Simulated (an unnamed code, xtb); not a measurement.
PBE against PBE0 for C2H8F2Si2, multiplicity 1. Each level is taken at its own relaxed geometries (xtb for GFN2-xTB; the unnamed code for the rest; where no basis is named, def2-TZVP; DFT functionals carry a dispersion term only where D3 is named).

The structure compared is the lowest at PBE0 among those that both levels reach and that pass the checks made (modes over 15 cm⁻¹, clear bonding, no singlet with degenerate open orbitals and, where defined, T1 under 0.022 for singlets or 0.03 for open shells and <S²> within 0.1 of the pure value). Its geometry at PBE:

```xyz
14

C     -0.8439     1.6761    -0.1317
Si    -0.2644    -0.0767    -0.4509
Si     2.0795    -0.2890    -0.1636
F      2.4386     0.0429     1.3950
F     -0.5393    -0.4228    -2.0261
C     -1.2036    -1.3202     0.5894
H     -0.6248     1.9698     0.9063
H     -0.3426     2.3912    -0.7992
H     -1.9300     1.7612    -0.2881
H      2.5746    -1.6742    -0.4484
H      2.8561     0.6708    -1.0127
H     -0.9118    -2.3506     0.3418
H     -2.2880    -1.2209     0.4294
H     -1.0003    -1.1575     1.6588
```
Charge 0, spin multiplicity 1.

```json
[
 {"quantity": "F[SiH2]CC[SiH2]F (C1) above C[Si](C)(F)[SiH2]F (Cs) (kcal/mol)", "GFN2-xTB": "-8.3", "PBE": "14.0", "PBE0": "…"},
 {"quantity": "C[Si@@H](F)[SiH2]CF (C1) above C[Si](C)(F)[SiH2]F (Cs) (kcal/mol)", "GFN2-xTB": "-", "PBE": "54.6", "PBE0": "…"},
 {"quantity": "FC[SiH]([SiH3])CF (C1) above C[Si](C)(F)[SiH2]F (Cs) (kcal/mol)", "GFN2-xTB": "91.6", "PBE": "108.2", "PBE0": "…"},
 {"quantity": "FC(F)([SiH3])C[SiH3] (C1) above C[Si](C)(F)[SiH2]F (Cs) (kcal/mol)", "GFN2-xTB": "71.4", "PBE": "104.2", "PBE0": "…"},
 {"quantity": "C[SiH2][Si@@H](F)CF (C1) above C[Si](C)(F)[SiH2]F (Cs) (kcal/mol)", "GFN2-xTB": "-", "PBE": "55.3", "PBE0": "…"},
 {"quantity": "FC[Si@@H](F)C[SiH3] (C1) above C[Si](C)(F)[SiH2]F (Cs) (kcal/mol)", "GFN2-xTB": "41.6", "PBE": "53.5", "PBE0": "…"},
 {"quantity": "mean C–H bond (Å)", "GFN2-xTB": "1.087", "PBE": "1.100", "PBE0": "…"},
 {"quantity": "mean C–Si bond (Å)", "GFN2-xTB": "1.903", "PBE": "1.874", "PBE0": "…"},
 {"quantity": "mean F–Si bond (Å)", "GFN2-xTB": "1.627", "PBE": "1.635", "PBE0": "1.614"},
 {"quantity": "mean Si–H bond (Å)", "GFN2-xTB": "1.462", "PBE": "1.498", "PBE0": "1.488"},
 {"quantity": "mean Si–Si bond (Å)", "GFN2-xTB": "2.305", "PBE": "2.371", "PBE0": "2.360"},
 {"quantity": "highest mode (cm⁻¹)", "GFN2-xTB": "3047", "PBE": "3059", "PBE0": "3139"}
]
```

Problem. Estimate the withheld PBE0 values from the levels shown.

Solution. 
- F[SiH2]CC[SiH2]F (C1) above C[Si](C)(F)[SiH2]F (Cs) (kcal/mol), PBE0: 12.9
- C[Si@@H](F)[SiH2]CF (C1) above C[Si](C)(F)[SiH2]F (Cs) (kcal/mol), PBE0: 56.3
- FC[SiH]([SiH3])CF (C1) above C[Si](C)(F)[SiH2]F (Cs) (kcal/mol), PBE0: 111.6
- FC(F)([SiH3])C[SiH3] (C1) above C[Si](C)(F)[SiH2]F (Cs) (kcal/mol), PBE0: 106.9
- C[SiH2][Si@@H](F)CF (C1) above C[Si](C)(F)[SiH2]F (Cs) (kcal/mol), PBE0: 57.0
- FC[Si@@H](F)C[SiH3] (C1) above C[Si](C)(F)[SiH2]F (Cs) (kcal/mol), PBE0: 53.9
- mean C–H bond (Å), PBE0: 1.093
- mean C–Si bond (Å), PBE0: 1.862

PBE − PBE0: F[SiH2]CC[SiH2]F (C1) above C[Si](C)(F)[SiH2]F (Cs) (kcal/mol) +1.1; C[Si@@H](F)[SiH2]CF (C1) above C[Si](C)(F)[SiH2]F (Cs) (kcal/mol) -1.7; FC[SiH]([SiH3])CF (C1) above C[Si](C)(F)[SiH2]F (Cs) (kcal/mol) -3.4; FC(F)([SiH3])C[SiH3] (C1) above C[Si](C)(F)[SiH2]F (Cs) (kcal/mol) -2.7; C[SiH2][Si@@H](F)CF (C1) above C[Si](C)(F)[SiH2]F (Cs) (kcal/mol) -1.7; FC[Si@@H](F)C[SiH3] (C1) above C[Si](C)(F)[SiH2]F (Cs) (kcal/mol) -0.4; mean C–H bond (Å) +0.007; mean C–Si bond (Å) +0.012; mean F–Si bond (Å) +0.020; mean Si–H bond (Å) +0.010; mean Si–Si bond (Å) +0.011; highest mode (cm⁻¹) -80.

A dash: that level gave no like point that passes the checks.

Energy differences are electronic, without zero-point terms. The ab initio and DFT runs are restricted. Only some starts were tried; other isomers or loose complexes may lie lower. Modes are matched by rank, not by symmetry. 

PBE0 is itself an approximate functional, so these are differences between two approximations. Differences are taken before rounding.
Bonds are judged by distance (1.2 times the sum of covalent radii, 1.32 for bridging hydrogen, 1.5 where pieces are held stiffly; atoms across a flat four-ring of two O, N, S or halogen bridges, and doubly bridged s-block atoms, are not joined).
